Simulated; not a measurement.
Reaction (redistribution): `OC(F)[O][GeH3]` + `BC(F)[SiH2]F` → `B[CH](F)[GeH3]` + `OC(F)O[SiH2]F`

Computed with an electronic-structure code on PBE0-D4/def2-TZVP structures; ΔE is electronic, products minus reactants. CBS: MP2 limit from def2 TZ/QZ plus the TZ coupled-cluster correction, frozen cores. For Ge outer-core shells are correlated without core-valence functions, which leaves a few kJ/mol of doubt a bond. Scalar relativity is left out up to krypton. One conformer a species, not always the lowest.

| species | CCSD(T)/CBS(def2) energy (Eh) |
| --- | --- |
| `OC(F)[O][GeH3]` | -2367.32209 |
| `BC(F)[SiH2]F` | -554.54610 |
| `B[CH](F)[GeH3]` | -2242.31513 |
| `OC(F)O[SiH2]F` | -679.58094 |

(1) Work out ΔE.

Largest T1 diagnostic among the species: 0.013.

## Answers

(1) ΔE = (-2242.31513) + (-679.58094) − (-2367.32209) − (-554.54610) = -0.02788 Eh = -73.2 kJ/mol.

In def2-TZVPP, CCSD(T) changes the Hartree–Fock value by −11.3 kJ/mol (the triples alone add −1.2 kJ/mol) and MP2 changes it by −13.8 kJ/mol.

Wall-clock times of runs on species here (10 atoms): PBE0-D4/def2-TZVPP single point (4 runs), 2.2 to 3.1 s each; CCSD(T)/def2-TZVPP single point (4 runs), 1.9 to 4.3 min each. They ran on 4 threads of various Arm Neoverse and Intel Xeon processors. The hosts were shared with other jobs. The program was a development build.
